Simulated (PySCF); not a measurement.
C4H8OSi, SMILES C#C[SiH2]CCO. Atoms are numbered in the order given.

```xyz
14

C      1.9228    -2.0255     0.0369
C      1.5275    -0.8703     0.0085
Si     0.8898     0.8508    -0.0051
C     -0.8035     0.9050     0.8368
C     -1.7687    -0.1488     0.2962
O     -1.8095    -0.1679    -1.1176
H      2.2753    -3.0416     0.0549
H      1.8423     1.7153     0.7561
H      0.8383     1.3529    -1.4079
H     -1.2185     1.9227     0.7004
H     -0.6661     0.7783     1.9257
H     -1.4268    -1.1523     0.5975
H     -2.7808    -0.0066     0.7290
H     -2.1150     0.7004    -1.4136
```
Charge 0, spin multiplicity 1.

Geometry: r2SCAN-D4/def2-SVP. The structure was generated by enumeration, and PubChem lists no compound with its InChIKey, so it may never have been made. One conformer was computed; it need not be the lowest.

Method: CAM-B3LYP/def2-TZVP in PySCF.

ESP charges are fitted to the potential on shells at 1.4 to 2.0 van der Waals radii. Atomic charges (e):

```tsv
atom	Löwdin	Mulliken	meta-Löwdin	IAO	ESP fit
C1	-0.10	-0.16	-0.16	-0.19	-0.38
C2	-0.20	-0.19	-0.29	-0.34	-0.07
Si3	0.31	0.32	0.68	0.84	0.38
C4	-0.40	-0.38	-0.45	-0.56	-0.35
C5	-0.38	-0.03	0.03	-0.03	0.15
O6	-0.03	-0.45	-0.54	-0.56	-0.60
H7	0.13	0.20	0.17	0.20	0.31
H8	-0.03	-0.05	-0.11	-0.14	-0.10
H9	-0.03	-0.04	-0.10	-0.13	-0.08
H10	0.14	0.12	0.11	0.13	0.11
H11	0.15	0.12	0.12	0.15	0.11
H12	0.13	0.12	0.12	0.15	0.10
H13	0.12	0.11	0.09	0.12	0.02
H14	0.17	0.30	0.33	0.35	0.41
```

Computed Mayer and Wiberg (Löwdin basis) orders of the bonds:
| bond | Mayer | Wiberg |
|---|---|---|
| C1–C2 | 2.87 | 3.01 |
| C2–Si3 | 0.95 | 1.15 |
| Si3–C4 | 0.96 | 1.11 |
| C4–C5 | 0.96 | 1.28 |
| C5–O6 | 0.98 | 1.58 |
| C1–H7 | 0.92 | 0.92 |
| Si3–H8 | 0.96 | 0.91 |
| Si3–H9 | 0.95 | 0.91 |
| C4–H10 | 0.95 | 0.84 |
| C4–H11 | 0.94 | 0.84 |
| C5–H12 | 0.96 | 0.87 |
| C5–H13 | 0.98 | 0.88 |
| O6–H14 | 0.90 | 1.02 |
